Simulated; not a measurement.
These are B3LYP-D3(BJ)/def2-TZVP values and carry that method's errors. No frequencies were computed at this level; a stability line speaks of the orbitals, not of the geometry.

Input:
```yaml
crystal:
  periodic: [false, false, false]
  atoms:
    - { symbol: C, position_ang: [0.997262, 1.105636, 0.008004] }
    - { symbol: C, position_ang: [1.631926, -0.109863, -0.015743] }
    - { symbol: C, position_ang: [0.839505, -1.229302, -0.025731] }
    - { symbol: C, position_ang: [-0.525839, -1.18246, -0.013233] }
    - { symbol: C, position_ang: [-1.122118, 0.075664, 0.010833] }
    - { symbol: C, position_ang: [-0.362114, 1.242271, 0.021802] }
    - { symbol: H, position_ang: [2.710753, -0.183032, -0.026183] }
    - { symbol: H, position_ang: [-1.129152, -2.077373, -0.021468] }
    - { symbol: H, position_ang: [-2.200611, 0.148386, 0.021244] }
    - { symbol: H, position_ang: [-0.839612, 2.210073, 0.040473] }
basis:
  gaussian: { orbitals: def2-tzvp }
hamiltonian:
  xc: b3lyp
  dispersion: d3bj
relax:
  max_steps: 150
magnetization:
  spin_polarized: true
  initial_magnetization: 2
```

Output:

```
Functional definition: B3LYP
1256 factors; their error is unknown
mean field evaluation 1: about -6275.1816 eV, gradient 4.4e1 eV
mean field evaluation 2: about -6270.7078 eV, gradient 5.3e1 eV
mean field evaluation 4: about -6284.4549 eV, gradient 5.3e0 eV
mean field evaluation 8: about -6284.6099 eV, gradient 1.7e-1 eV
mean field evaluation 16: about -6284.5973 eV, gradient 1.4e-3 eV
mean field -6284.59733516 eV, -230.9546922141 hartree, gradient 2.6e-5 eV, S^2 2.019317; 0 other end points of the search recorded, 0 dependent functions left out
reference -6284.59759139 eV, -230.9547016305 hartree; 21, 19 occupied and 189, 191 virtual orbitals, 1256 factors
relax step   1: F+E_penalty+E_count = -6285.04759772 eV  Δ(F+E_penalty+E_count) = +0.000e0 eV  max|allowed force component| = 7.085e-1 eV/Å  Δτ_max = 0.0000 Å  (38 SCF iters, accepted)
these checks for a lower state are left out or cut short: starts, cluster_reference, orbital_swaps, neighbouring_geometries, increment
1256 factors; their error is unknown
mean field -6284.61542780 eV, -230.9553571063 hartree, gradient 2.4e-5 eV, S^2 2.019738; 0 other end points of the search recorded, 0 dependent functions left out
reference -6284.61568422 eV, -230.9553665297 hartree; 21, 19 occupied and 189, 191 virtual orbitals, 1256 factors
relax step   2: F+E_penalty+E_count = -6285.06472889 eV  Δ(F+E_penalty+E_count) = -1.713e-2 eV  max|allowed force component| = 3.200e-1 eV/Å  Δτ_max = 0.0192 Å  (40 SCF iters, accepted)
these checks for a lower state are left out or cut short: starts, cluster_reference, orbital_swaps, neighbouring_geometries, increment
1256 factors; their error is unknown
mean field evaluation 32: about -6284.6179 eV, gradient 4.4e-1 eV
mean field -6284.61852859 eV, -230.9554710584 hartree, gradient 2.1e-5 eV, S^2 2.019816; 0 other end points of the search recorded, 0 dependent functions left out
reference -6284.61878503 eV, -230.9554804824 hartree; 21, 19 occupied and 189, 191 virtual orbitals, 1256 factors
relax step   3: F+E_penalty+E_count = -6285.06737826 eV  Δ(F+E_penalty+E_count) = -2.649e-3 eV  max|allowed force component| = 2.420e-2 eV/Å  Δτ_max = 0.0090 Å  (39 SCF iters, accepted)
these checks for a lower state are left out or cut short: starts, cluster_reference, orbital_swaps, neighbouring_geometries, increment
1256 factors; their error is unknown
mean field -6284.61852861 eV, -230.9554710590 hartree, gradient 1.6e-5 eV, S^2 2.019795; 0 other end points of the search recorded, 0 dependent functions left out
reference -6284.61878503 eV, -230.9554804822 hartree; 21, 19 occupied and 189, 191 virtual orbitals, 1256 factors
relax step   4: F+E_penalty+E_count = -6285.06739287 eV  Δ(F+E_penalty+E_count) = -1.460e-5 eV  max|allowed force component| = 3.771e-4 eV/Å  Δτ_max = 0.0006 Å  (39 SCF iters, accepted)
1256 factors; their error is unknown
mean field evaluation 64: about -6284.6185 eV, gradient 2.3e-3 eV
mean field -6284.61852861 eV, -230.9554710590 hartree, gradient 1.7e-5 eV, S^2 2.019795; 1 other end points of the search recorded, 0 dependent functions left out
reference -6284.61878503 eV, -230.9554804822 hartree; 21, 19 occupied and 189, 191 virtual orbitals, 1256 factors
Total energy: -6285.06764928 eV, -230.9719759394 hartree
Atom 0 at     0.996362     1.096307     0.007882 Å, force    -0.000377    -0.000043    -0.000106 eV/Å
Atom 1 at     1.656858    -0.111702    -0.016010 Å, force     0.000203    -0.000055     0.000254 eV/Å
Atom 2 at     0.839867    -1.220100    -0.025584 Å, force    -0.000279     0.000087    -0.000066 eV/Å
Atom 3 at    -0.533051    -1.187341    -0.013218 Å, force     0.000108    -0.000240    -0.000215 eV/Å
Atom 4 at    -1.133734     0.076436     0.010952 Å, force     0.000057    -0.000049     0.000092 eV/Å
Atom 5 at    -0.368517     1.248123     0.021960 Å, force     0.000286     0.000271    -0.000098 eV/Å
Atom 6 at     2.738673    -0.184646    -0.026451 Å, force    -0.000268     0.000060    -0.000040 eV/Å
Atom 7 at    -1.136119    -2.085402    -0.021550 Å, force     0.000034     0.000089     0.000114 eV/Å
Atom 8 at    -2.215009     0.149340     0.021376 Å, force     0.000186    -0.000046    -0.000005 eV/Å
Atom 9 at    -0.845329     2.218985     0.040642 Å, force     0.000049    -0.000074     0.000070 eV/Å
Dipole moment:    -0.176836     0.011921     0.001692 e Å
```

Cost: very roughly 60 core-seconds.
